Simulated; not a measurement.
Ionisation ladder of vanadium, from V XI to V XX. Each ion is in the ground configuration listed by NIST, and IE = E(next ion) - E(this ion). All-electron calculation, Dirac Kohn-Sham, PBEsol, spin-unpolarised, spherical densities, point nucleus; open shells fill j = l - 1/2 first. Program: a radial shooting solver on a logarithmic mesh with Libxc functionals.

[
 {"species": "V XI", "configuration": "[Ne] 3s2 3p1", "E (hartree)": "-909.49660", "IE, Delta-SCF (eV)": "255.11", "-e(HOMO) (eV)": "241.69", "HOMO": "3p1/2", "IE, NIST (eV)": "254.8", "kind": "semi-emp.", "error (eV)": "+0.3"},
 {"species": "V XII", "configuration": "[Ne] 3s2", "E (hartree)": "-900.12137", "IE, Delta-SCF (eV)": "309.23", "-e(HOMO) (eV)": "295.85", "HOMO": "3s1/2", "IE, NIST (eV)": "308.5", "kind": "semi-emp.", "error (eV)": "+0.7"},
 {"species": "V XIII", "configuration": "[Ne] 3s1", "E (hartree)": "-888.75734", "IE, Delta-SCF (eV)": "335.67", "-e(HOMO) (eV)": "322.53", "HOMO": "3s1/2", "IE, NIST (eV)": "336.27", "kind": "semi-emp.", "error (eV)": "-0.6"},
 {"species": "V XIV", "configuration": "[Ne]", "E (hartree)": "-876.42159", "IE, Delta-SCF (eV)": "897.07", "-e(HOMO) (eV)": "855.78", "HOMO": "2p3/2", "IE, NIST (eV)": "896.0", "kind": "exp.", "error (eV)": "+1.1"},
 {"species": "V XV", "configuration": "[He] 2s2 2p5", "E (hartree)": "-843.45476", "IE, Delta-SCF (eV)": "981.41", "-e(HOMO) (eV)": "938.81", "HOMO": "2p3/2", "IE, NIST (eV)": "977", "kind": "semi-emp.", "error (eV)": "+4.2"},
 {"species": "V XVI", "configuration": "[He] 2s2 2p4", "E (hartree)": "-807.38869", "IE, Delta-SCF (eV)": "1068.3", "-e(HOMO) (eV)": "1024.4", "HOMO": "2p3/2", "IE, NIST (eV)": "1063", "kind": "semi-emp.", "error (eV)": "+5.4"},
 {"species": "V XVII", "configuration": "[He] 2s2 2p3", "E (hartree)": "-768.13115", "IE, Delta-SCF (eV)": "1157.4", "-e(HOMO) (eV)": "1112.5", "HOMO": "2p3/2", "IE, NIST (eV)": "1165", "kind": "semi-emp.", "error (eV)": "-7.8"},
 {"species": "V XVIII", "configuration": "[He] 2s2 2p2", "E (hartree)": "-725.59662", "IE, Delta-SCF (eV)": "1258.0", "-e(HOMO) (eV)": "1211.6", "HOMO": "2p1/2", "IE, NIST (eV)": "1259", "kind": "semi-emp.", "error (eV)": "-0.9"},
 {"species": "V XIX", "configuration": "[He] 2s2 2p1", "E (hartree)": "-679.36772", "IE, Delta-SCF (eV)": "1351.6", "-e(HOMO) (eV)": "1304.6", "HOMO": "2p1/2", "IE, NIST (eV)": "1354.2", "kind": "semi-emp.", "error (eV)": "-2.6"},
 {"species": "V XX", "configuration": "[He] 2s2", "E (hartree)": "-629.69701", "IE, Delta-SCF (eV)": "1487.9", "-e(HOMO) (eV)": "1448.3", "HOMO": "2s1/2", "IE, NIST (eV)": "1486.7", "kind": "semi-emp.", "error (eV)": "+1.2"}
]

Reference values: NIST Atomic Spectra Database (exp. = measured, semi-emp. = semi-empirical, theory = theoretical value adopted there). Errors are taken from the NIST values before rounding. The ionisation energy per charge of the ion left behind rises most, in proportion, at V XIV ([Ne]), from 25.821 to 64.077 eV. Against the entries that are not theoretical the mean signed error is 0.0 % and the largest -0.7 %. Spin polarisation and multiplet splitting are left out, so open shells lie too high by an amount that depends on their filling.

Beside tabulated values, note that spin-unpolarised runs miss the spin-polarisation part of the exchange energy of open shells.

Cost: 11 timed runs behind this took 0.03 to 3.5 s of wall time each (median 0.05 s), on one thread (processor not recorded).
